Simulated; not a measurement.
Species: Sn2+. Configuration: [Kr] 4d10 5s2.

Method: scalar-relativistic Kohn-Sham, BLYP, spin-polarised, spherical densities, finite nucleus; Fermi nuclear charge, rms radius 4.6519 fm; computed with a radial shooting solver on a logarithmic mesh with Libxc functionals.

Energy parts (Ry):
total: -12353.81151
kinetic: 12898.27484
electron-nucleus: -29810.60908
Hartree: 4888.41031
exchange-correlation: -329.88757

Orbitals (lengths in bohr, moments of r in powers of bohr; <r^-3> diverges for s and p1/2; r(max) is where P^2 peaks):
| orbital | occ. | eigenvalue (Ry) | <r> | r(max) | <1/r> | <r^-3> |
|---|---|---|---|---|---|---|
| 1s | 2 | -2134.001 | 0.02906 | 0.01878 | 53.08 | - |
| 2s | 2 | -323.2501 | 0.1255 | 0.1061 | 12.11 | - |
| 2p | 6 | -290.3526 | 0.1096 | 0.08493 | 11.65 | 4698 |
| 3s | 2 | -63.38955 | 0.3395 | 0.3076 | 4.300 | - |
| 3p | 6 | -52.63947 | 0.3378 | 0.3009 | 4.095 | 869.6 |
| 3d | 10 | -36.07827 | 0.3146 | 0.2510 | 3.865 | 119.6 |
| 4s | 2 | -11.10880 | 0.8182 | 0.7452 | 1.697 | - |
| 4p | 6 | -7.85814 | 0.8853 | 0.7878 | 1.540 | 157.2 |
| 4d | 10 | -3.16083 | 1.093 | 0.8858 | 1.222 | 14.69 |
| 5s | 2 | -1.92202 | 2.220 | 1.945 | 0.5801 | - |
| 5p | 0 | -1.31463 | 2.683 | 2.315 | 0.4735 | 14.52 |

The highest occupied level is 5s at -26.150 eV. Summed over all electrons, <r^2> = 34.52 bohr^2, which gives a Langevin (diamagnetic) susceptibility term of -27.3 x 10^-6 cm^3/mol. The electron density at the nucleus is 1.967e+05 e/bohr^3 (large components only). The density falls to 0.001 e/bohr^3 at r = 3.69 bohr.

Cost: the calculation behind this took 0.22 s (wall time) on one thread of Arm Neoverse V2. The host was shared with other jobs, which can slow a run.
